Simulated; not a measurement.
The germanium ion Ge3+, 29 electrons, occupied as [Ar] 3d10 4s1.

Method: scalar-relativistic Kohn-Sham, LDA (Slater exchange, Perdew-Wang correlation), spin-polarised, spherical densities, finite nucleus; open shells are filled with parallel spins first; Fermi nuclear charge, rms radius 4.0742 fm; computed with a radial shooting solver on a logarithmic mesh with Libxc functionals.

Energy parts (hartree):
part                       energy
total                 -2093.74905
kinetic                2130.92659
electron-nucleus      -5013.12270
Hartree                 864.11988
exchange-correlation    -75.67283

Orbitals (lengths in bohr, moments of r in powers of bohr):
orbital  occ.  eigenvalue (hartree)     <r^2>
1s up       1             -403.3532  0.002981
1s down     1             -403.3496  0.002981
2s up       1             -51.58113   0.05221
2s down     1             -51.57942   0.05221
2p up       3             -45.28561   0.04143
2p down     3             -45.28370   0.04143
3s up       1              -7.42013    0.4514
3s down     1              -7.41596    0.4507
3p up       3              -5.49606    0.4938
3p down     3              -5.49091    0.4923
3d up       5              -2.33599    0.6727
3d down     5              -2.32620    0.6609
4s up       1              -1.52655     3.807
4s down     0              -1.46863     3.833
4p up       0              -1.14013     5.078
4p down     0              -1.08422     5.222
5s up       0              -0.59468     17.86
5s down     0              -0.58063     18.56

The highest occupied level is 4s up at -41.539 eV. The density falls to 0.001 e/bohr^3 at r = 3.03 bohr. The electron density at the nucleus is 3.192e+04 e/bohr^3 (large components only). For comparison, the ionisation energy in NIST's Atomic Spectra Database is 45.716 eV (measured). In exact Kohn-Sham theory the highest level is minus the ionisation energy, but local and semilocal functionals leave it too shallow, through self-interaction and a potential that decays too fast; potentials with the right tail come closer. Summed over all electrons, <r^2> = 14.69 bohr^2, which gives a Langevin (diamagnetic) susceptibility term of -11.6 x 10^-6 cm^3/mol. The spin density at the nucleus is 25.00 e/bohr^3 (1s 0.15, 2s 0.06, 3s -0.16, 4s 24.95).

The run behind this needed 5 s (wall time) on one thread (processor not recorded).
